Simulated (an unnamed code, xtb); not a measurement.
One start relaxed at several levels (xtb for GFN2-xTB, else the unnamed code in def2-TZVP; the unnamed code runs restricted): C3H10Si, drawn as C[SiH](C)C.

```xyz
14

C      0.9570    -1.4801    -0.0617
C      0.6671     1.4959    -0.6539
C     -1.4495     0.0584     1.0029
Si    -0.2572    -0.1093    -0.4233
H      0.4071    -2.4338     0.0749
H      1.6651    -1.5793    -0.9098
H      1.5194    -1.2410     0.8641
H      1.3753     1.3958    -1.5017
H     -0.0550     2.3102    -0.8689
H      1.2294     1.7348     0.2720
H     -0.8870     0.2974     1.9288
H     -2.1709     0.8730     0.7874
H     -1.9986    -0.8958     1.1393
H     -1.0024    -0.4259    -1.6502
```
Charge 0, spin multiplicity 1.

Bonds are judged by distance (1.2 times the sum of covalent radii, 1.32 for bridging hydrogen, 1.5 where pieces are held stiffly; atoms across a flat four-ring of two O, N, S or halogen bridges, and doubly bridged s-block atoms, are not joined).

```csv
level,first stationary point,lowering from it (kcal/mol),final structure,point group,C–Si bonds (Å),C–H bonds (Å),Si–H bonds (Å),lowest mode (cm⁻¹),"rough cost (core-s, shared machine)"
GFN2-xTB,minimum,0.0,same bonds,C3v,1.903,1.086 to 1.087,1.475,103,-
PBE,minimum,0.0,same bonds,C3v,1.886,1.100 to 1.101,1.504,144,400
PBE0,minimum,0.0,same bonds,C3v,(withheld),(withheld),(withheld),(withheld),600
```

Task: Estimate the withheld PBE0 entries.

Result: 
- PBE0, C–Si bonds (Å): 1.875
- PBE0, C–H bonds (Å): 1.093 to 1.094
- PBE0, Si–H bonds (Å): 1.495
- PBE0, lowest mode (cm⁻¹): 148

GFN2-xTB: Another start of this set ends 9.04 kcal/mol lower at this level (CCC[SiH3]; Cs).
